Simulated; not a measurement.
Program: an electronic-structure code.

Input:

```yaml
crystal:
  periodic: [false, false, false]
  atoms:
    - { symbol: "N", position_ang: [0.090389, 1.61174, 1.451749] }
    - { symbol: C, position_ang: [-0.463624, 0.852151, 0.345399] }
    - { symbol: Si, position_ang: [0.495072, -0.76065, 0.066408] }
    - { symbol: B, position_ang: [-0.154735, -1.802017, -1.561122] }
    - { symbol: F, position_ang: [-1.116735, -1.311798, -2.329541] }
    - { symbol: H, position_ang: [1.040531, 1.911486, 1.243003] }
    - { symbol: H, position_ang: [-0.447625, 2.4596, 1.620897] }
    - { symbol: H, position_ang: [-1.498402, 0.553744, 0.591607] }
    - { symbol: H, position_ang: [-0.535875, 1.391529, -0.625172] }
    - { symbol: H, position_ang: [1.948163, -0.438354, -0.148486] }
    - { symbol: H, position_ang: [0.425807, -1.641576, 1.276568] }
    - { symbol: H, position_ang: [0.294133, -2.881154, -1.89721] }
basis:
  gaussian: { orbitals: def2-SVP }
hamiltonian:
  xc: pbe0
neb:
  order_check: false
  images: 0
  f_tol: 0.05
  max_iterations: 8
  initial_path: idpp
  final_atoms:
    - { symbol: "N", position_ang: [-0.07332223, 1.83854459, 1.29621754] }
    - { symbol: C, position_ang: [-0.54735944, 0.93247162, 0.25948199] }
    - { symbol: Si, position_ang: [0.51165586, -0.64359291, 0.00048162] }
    - { symbol: B, position_ang: [-0.16899529, -1.85528181, -1.4945147] }
    - { symbol: F, position_ang: [-0.29241089, -1.34941071, -2.71316658] }
    - { symbol: H, position_ang: [0.87772681, 2.14386171, 1.0985541] }
    - { symbol: H, position_ang: [-0.0356424, 1.36535691, 2.19713836] }
    - { symbol: H, position_ang: [-1.58722254, 0.64035617, 0.4853879] }
    - { symbol: H, position_ang: [-0.6068706, 1.47576901, -0.69929289] }
    - { symbol: H, position_ang: [1.90867182, -0.19861336, -0.33100552] }
    - { symbol: H, position_ang: [0.58960904, -1.38659222, 1.30141974] }
    - { symbol: H, position_ang: [-0.49874115, -3.018168, -1.36660157] }
```

Command:

```bash
$ dft run input.yaml --threads 2 --pin off --max-ram 3072MiB --backend cpu --events-out ev --progress --plain --runs-dir out
```

**Question.** Does this input run?

**Answer.** The input was rejected before any iteration.

```
Error: invalid value for `neb.images`: must be ≥ 1; got 0
```

Run time: the PBE0/def2-SVP path search behind this (12 atoms in its input) lasted 0.02 s of wall time on 2 threads of Arm Neoverse V2. The host was shared, so the time is rough. The program was a development build.
